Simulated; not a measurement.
`C[SiH2][SiH](C)F` + H₂O → `C[SiH2][SiH](O)F` + CH₄ at 500 K and 1 bar (formal hydrolysis of the Si–C bond).

Isolated molecules relaxed with PBE0-D4/def2-TZVP; ΔE leaves out vibrations. CCSD(T)/CBS adds triple-zeta CCSD(T) − MP2 to the extrapolated MP2 energy (def2 sets, frozen cores). This one scheme is used for every species. Each species was taken in one conformer, which may not be the lowest.

```json
{"species": "`C[SiH2][SiH](C)F`", "CCSD(T)/CBS energy (Eh)": "-759.55623", "H − E (kJ/mol)": "328.2", "S (J/(mol·K))": "473.6"}
{"species": "H₂O", "CCSD(T)/CBS energy (Eh)": "-76.37941", "H − E (kJ/mol)": "73.2", "S (J/(mol·K))": "206.3"}
{"species": "`C[SiH2][SiH](O)F`", "CCSD(T)/CBS energy (Eh)": "-795.51430", "H − E (kJ/mol)": "266.0", "S (J/(mol·K))": "457.3"}
{"species": "CH₄", "CCSD(T)/CBS energy (Eh)": "-40.46206", "H − E (kJ/mol)": "135.6", "S (J/(mol·K))": "206.8"}
```

H − E and S are ideal-gas, rigid-rotor, harmonic terms from PBE0-D4/def2-TZVP, for one conformer and one mirror image of each species. 1 Eh = 2625.50 kJ/mol, R = 8.31446 J/(mol·K).

By hand: ΔE, ΔH, ΔS and ΔG.

ΔE = (-795.51430) + (-40.46206) − (-759.55623) − (-76.37941) = -0.04072 Eh = -106.9 kJ/mol. Δ(H − E) = 266.0 + 135.6 − 328.2 − 73.2 = 0.2, so ΔH = -106.7 kJ/mol. ΔS = 457.3 + 206.8 − 473.6 − 206.3 = -15.8 J/(mol·K). ΔG = -106.7 − 500 × (-15.8)/1000 = -98.8 kJ/mol.

By hand: the equilibrium constant, and the temperature at which ΔG would vanish if ΔH and ΔS stayed fixed.

log₁₀ K = −ΔG/(RT ln 10) = 10.3. ΔG = 0 at ΔH/ΔS = 6753 K, far beyond where these terms or the molecules hold.

ΔH outweighs TΔS. A doubt of 5 kJ/mol in ΔE shifts log₁₀ K by 0.5 here. Other conformers and mirror images would add mixing entropy, several J/(mol·K) or more a flexible species. Modes under 60 cm⁻¹, often nearly free rotors, make the harmonic entropy too high. These are equilibria of isolated gas molecules and say nothing of rates. Largest T1 diagnostic: 0.012 (customary marks: 0.02 for closed shells, 0.045 for open ones).

Wall-clock times of runs on species here (3 to 14 atoms): PBE0-D4/def2-TZVP relaxation (4 runs), 0.8 to 51 s each; PBE0-D4/def2-TZVP vibrational analysis (4 runs), 0.8 s to 4.6 min each. They ran on 2 to 4 threads of AMD EPYC 9R45 or Arm Neoverse N1 (where recorded). Some hosts were shared with other jobs. The program was a development build.
